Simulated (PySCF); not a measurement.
Field gradients at the hydrogen positions

Species: C₆H₆F₂.
Z-matrix (Å and degrees, GFN2-xTB geometry), rows numbered from 1:
```
F 
C   1  1.3555
C   2  1.5222  1  118.58
C   3  1.3282  2  102.26  1   179.98
C   4  1.5224  3  102.25  2    -0.01
F   5  1.3556  4  118.58  3   180.00
C   5  1.5452  4  101.06  3    44.88
C   2  1.5452  1  121.25  3   125.88
H   3  1.0705  2  125.92  1    -0.02
H   4  1.0706  3  131.82  2  -179.99
H   7  1.0866  2  113.94  1   -51.14
H   7  1.0872  2  117.61  1    81.47
H   8  1.0867  2  113.95  1    51.17
H   8  1.0872  2  117.60  1   -81.46
```

Level: PBE0/pcSseg-1 (PySCF, non-relativistic); Q(2H) = 0.00286 b; rigid geometry, the same for H and D, with no vibrational averaging.

**Question.** Tabulate Vzz, the asymmetry η and χzz = 234.96 MHz × Q × Vzz for every hydrogen position.

**Answer.** 
```json
{"atom": "H9", "bonded to": "C3", "bond length (Å)": "1.071", "Vzz (au)": "0.3502", "η": "0.04", "χzz (kHz)": "235"}
{"atom": "H10", "bonded to": "C4", "bond length (Å)": "1.071", "Vzz (au)": "0.3501", "η": "0.04", "χzz (kHz)": "235"}
{"atom": "H11", "bonded to": "C7", "bond length (Å)": "1.087", "Vzz (au)": "0.3134", "η": "0.04", "χzz (kHz)": "211"}
{"atom": "H12", "bonded to": "C7", "bond length (Å)": "1.087", "Vzz (au)": "0.3110", "η": "0.02", "χzz (kHz)": "209"}
{"atom": "H13", "bonded to": "C8", "bond length (Å)": "1.087", "Vzz (au)": "0.3134", "η": "0.04", "χzz (kHz)": "211"}
{"atom": "H14", "bonded to": "C8", "bond length (Å)": "1.087", "Vzz (au)": "0.3110", "η": "0.02", "χzz (kHz)": "209"}
```

Geometry: GFN2-xTB; no solvent, vibrations or thermal averaging. GFN2-xTB bond lengths can be off by several hundredths of an ångström, more for odd bonds, and the gradients follow them. These gradients aren't converged with respect to the basis.

Cost: the PBE0/pcSseg-1 NMR shielding run behind this (14 atoms in its input) took 16 s on one thread of Arm Neoverse V2, with a peak memory of 0.75 GiB. The host was shared, so the time is rough.
